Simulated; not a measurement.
Pulling on the Se3–H4 bond in H2SeZn (SMILES [ZnH][SeH]) (multiplicity 1 held, fragments rigid). Energies count from the point at 1.474 Å.
Geometry at that point (charge 0, multiplicity 1):
```xyz
4

Zn    -0.70919    -0.50984    -0.82880
H     -1.61369    -1.16460    -1.88282
Se     0.65396     0.50525     0.74073
H      0.65501    -0.71868     1.56184
```

R- and RO- levels are restricted; in cc, def2 and unpolarised 6-31G sets they are followed outwards from rest. Unrestricted levels (U-) break spin symmetry where that is lower. Active spaces are followed from a long bond inwards. Of the coupled-cluster curves, these end over 12 kcal/mol above U-CCSD(T), on another limit or by the restricted method's failure: R-CCSD/def2-TZVPP. Curves can end on different states.

Cores are frozen in the correlated methods. Filled d and f shells under p-block atoms count as core.

The values were computed with Gaussian orbitals. Each number belongs to the level named beside it.

Energies in kcal/mol.

```
R (Å)  R-B3LYP/def2-TZVPP  U-B3LYP/def2-TZVPP  R-CCSD/def2-TZVPP  FIC-MRCISD+Q on CASSCF(4,3)/def2-TZVPP
-----  ------------------  ------------------  -----------------  --------------------------------------
1.179                35.1                35.1               35.3                                    35.3
1.326                 6.7                 6.7                6.5                                     6.6
1.474                 0.0                 0.0                0.0                                     0.0
1.621                 4.2                 4.2                4.5                                     4.4
1.769                13.5                13.5               14.1                                    13.7
1.990                30.6                30.6               31.4                                    30.5
2.211                47.8                47.8               48.1                                    46.1
2.579                72.3                68.8               69.5                                    65.1
2.948                90.5                77.5               82.6                                    75.2
3.390               105.5                81.1               90.4                                    80.1
3.979               117.3                82.5               94.3                                    81.9
4.716               124.7                82.8               95.8                                    82.3
```

Doubts at one or more of the structures used: a restricted determinant that unrestricted orbitals would lower (R-B3LYP/def2-TZVPP, R-CCSD/def2-TZVPP); a spin-contaminated determinant (U-B3LYP/def2-TZVPP); other coupled-cluster roots lie near (R-CCSD/def2-TZVPP); active orbitals that take no part (FIC-MRCISD+Q on CASSCF(4,3)/def2-TZVPP).
